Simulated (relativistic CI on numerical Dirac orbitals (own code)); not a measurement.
## Calculated levels, At4+

Computed by Dirac-Coulomb-Breit CI, orbitals from a KLI potential per configuration, model QED, valence Slater integrals scaled by 0.85, P86 correlation estimate, and configurations built on the next ion tied to the tabulated ionisation energy (semi-empirical) (own radial code, finite nucleus).

CI space (outside the closed core [Xe] 4f14 5d10): 6s²6p, 6s²6d, 6s²7s, 6s²7p, 6s²7d, 6s²8s, 6s²6f, 6s²7f, 6s6p², 6p³, 6s6p6d, 6s²5f, 6s²6g, 6s6p6f, 6p6d², 6s6p6g, 6p5f², 6s²8p, 6s6p7s, 6s²5g, 6s6p5f, 6p²6d, 6s6p7p, 6s6d². Levels of other configurations are missing.

The lowest level is 6s²6p ²P°1/2, with 99 % of that term; Hund's rules for 6s²6p give ²P° with J = 1/2, in agreement.

```
No.  Configuration  Term    J  E (cm⁻¹)    %  Next component (%)  Lifetime (s)  jj configuration (%)
  1          6s²6p   ²P°  1/2       0.0   99           1 6p³ ²P°                          6p1/2 (99)
  2          6s²6p   ²P°  3/2   35667.8   98           1 6p³ ²P°      2.35e-03            6p3/2 (98)
  3         6s6p²‡    ⁴P  1/2   91350.5   82               15 ²S      2.64e-09       6s 6p1/2^2 (82)
  4         6s6p²‡    ⁴P  3/2  114011.8   95                3 ²D      2.85e-08   6s 6p1/2 6p3/2 (97)
  5         6s6p²‡    ⁴P  5/2  123666.9   60               36 ²D      6.95e-09   6s 6p1/2 6p3/2 (87)
  6         6s6p²‡    ²D  3/2  136814.0   69         17 6s²6d ²D      5.38e-10   6s 6p1/2 6p3/2 (73)
  7         6s6p²‡    ²P  1/2  149692.9   69               17 ²S      6.44e-11   6s 6p1/2 6p3/2 (77)
  8          6s²6d    ²D  5/2  153242.5   37         33 6s6p² ⁴P      4.04e-09       6s 6p3/2^2 (61)
  9          6s²6d    ²D  3/2  163908.4   77         10 6s6p² ²P      5.10e-11            6d3/2 (77)
 10          6s²7s    ²S  1/2  172819.9   94          4 6s6p² ²S      1.56e-10               7s (94)
 11          6s²6d    ²D  5/2  173263.2   57         33 6s6p² ²D      7.47e-11            6d5/2 (57)
 12         6s6p²‡    ²S  1/2  185879.6   63               25 ²P      7.33e-11       6s 6p3/2^2 (86)
 13         6s6p²‡    ²P  3/2  188940.5   77               16 ²D      4.95e-11       6s 6p3/2^2 (86)
 14          6s²5f   ²F°  7/2  191445.7   98        2 6s6p6d ²F°      4.75e-09            5f7/2 (98)
 15          6s²5f   ²F°  5/2  191561.0   98        1 6s6p6d ²F°      4.28e-09            5f5/2 (98)
 16          6s²7p   ²P°  1/2  208168.1   99        1 6s6p7s ²P°      7.93e-10            7p1/2 (99)
 17          6s²7p   ²P°  3/2  218923.2   98        1 6s6p7s ²P°      5.36e-10            7p3/2 (98)
 18        6s6p6d‡   ²D°  3/2  237835.2   26          23 6p³ ²D°      4.00e-10            6p3/2 (50)
 19        6s6p6d‡   ⁴F°  3/2  245158.3   74           6 6p³ ²P°      3.12e-10   6s 6p1/2 6d3/2 (69)
 20        6s6p6d‡   ⁴F°  5/2  248851.1   65              19 ²D°      1.02e-09   6s 6p1/2 6d3/2 (75)
 21        6s6p6d‡   ²D°  5/2  252293.6   27              21 ⁴P°      1.78e-10   6s 6p1/2 6d5/2 (80)
 22        6s6p6d‡   ⁴F°  7/2  258491.8   69              21 ⁴D°      2.32e-10   6s 6p1/2 6d5/2 (81)
 23        6s6p6d‡   ⁴D°  3/2  259228.3   51              29 ⁴P°      6.58e-11   6s 6p1/2 6d3/2 (62)
 24        6s6p6d‡   ⁴D°  1/2  260291.9   76              14 ²P°      5.22e-11   6s 6p1/2 6d3/2 (86)
 25           6p³‡   ⁴S°  3/2  261684.3   54       25 6s6p6d ²D°      6.77e-11    6p1/2 6p3/2^2 (47)
 26        6s6p7s‡   ⁴P°  1/2  261724.6   86              12 ²P°      1.17e-10      6s 6p1/2 7s (97)
 27        6s6p6d‡   ⁴P°  5/2  262277.0   37              18 ²F°      1.15e-10   6s 6p1/2 6d5/2 (78)
 28          6s²7d    ²D  3/2  266146.8   97         1 6s6p5f ²D      1.80e-10            7d3/2 (97)
 29          6s²7d    ²D  5/2  267828.2   96         1 6s6p5f ²D      2.58e-10            7d5/2 (96)
 30        6s6p7s‡   ⁴P°  3/2  269131.3   77              20 ²P°      1.12e-10      6s 6p1/2 7s (88)
 31          6s²8s    ²S  1/2  270131.1  100                          1.35e-10              8s (100)
 32        6s6p7s‡   ²P°  1/2  272959.1   73              11 ⁴P°      2.33e-10      6s 6p1/2 7s (76)
 33        6s6p5f‡    ⁴G  5/2  272967.7   70               15 ⁴F      4.35e-09   6s 6p1/2 5f5/2 (96)
 34          6s²6f   ²F°  5/2  274249.5   75       12 6s6p6d ²F°      3.51e-10            6f5/2 (75)
 35        6s6p5f‡    ⁴G  7/2  275014.9   38               38 ⁴F      1.60e-08   6s 6p1/2 5f7/2 (82)
 36          6s²6f   ²F°  7/2  275094.1   99        1 6s6p6d ²F°      3.56e-10            6f7/2 (99)
 37        6s6p6d‡   ²F°  5/2  278071.6   47          25 6p³ ²D°      1.06e-10    6p1/2 6p3/2^2 (25)
 38        6s6p5f‡    ²F  7/2  280088.2   35               29 ⁴G      3.11e-09   6s 6p1/2 5f5/2 (61)
 39        6s6p5f‡    ⁴G  9/2  281073.2   44               38 ⁴F                 6s 6p1/2 5f7/2 (85)
 40        6s6p5f‡    ⁴F  5/2  281587.5   40               25 ⁴D      2.20e-09   6s 6p1/2 5f7/2 (59)
 41        6s6p6d‡   ⁴F°  9/2  282843.0  100                          3.34e-03  6s 6p3/2 6d5/2 (100)
 42        6s6p5f‡    ⁴F  3/2  283023.8   75               11 ⁴D      1.62e-09   6s 6p1/2 5f5/2 (80)
 43           6p³‡   ²P°  1/2  284796.4   51       22 6s6p6d ²P°      8.87e-11    6p1/2 6p3/2^2 (51)
 44           6p³‡   ²D°  3/2  285887.7   41       27 6s6p6d ²P°      4.69e-11    6p1/2 6p3/2^2 (39)
 45          6s²8p   ²P°  1/2  285990.5   88           8 6p³ ²P°      2.75e-10            8p1/2 (88)
```

Energies count from the lowest computed level; ° marks odd parity; lifetimes are radiative, by E1, M1, E2, M2, E3 decay to levels of this space only; some are left blank where a channel outside the calculation adds to the decay or the decay crosses a small, uncertain gap. Filled j subshells are mostly left out of the jj labels. ‡ marks configurations that were not tied to measured data.

The mean weight of the leading LS term, summed over parents, in these 45 levels is 71 %, and that of the leading jj configuration (from the same eigenvectors) 80 %.

Configurations that consist of the next ion and one excited electron were tied to the tabulated ionisation energy; Rydberg ones are usually within 1,000 to 3,000 cm⁻¹ and the lowest ones within about 6,000 (9,000 in d shells), while levels on excited terms of the next ion carry the error of that term, and the other configurations can be misplaced by 10,000 cm⁻¹ or more. Rates follow the energies as ν³ (E1, M1) or ν⁵ (E2), so rates, branching and lifetimes can be off by large factors. Levels and lines within the n = 5 or 6 shells can be off by up to 10 % or somewhat more, and those that change n by about 2 %, since core polarisation is missing. Levels that differ in their count of f electrons can be misplaced by several ten thousand cm⁻¹, since the correlation energy of f electrons is missing or only estimated; rates across such gaps can be off by orders of magnitude.

LS names give the leading component of a level, which can be under half, so a name can repeat, a term be missing and a line seem to break the LS rules.

The run behind this took 6 s on one thread (processor not recorded).
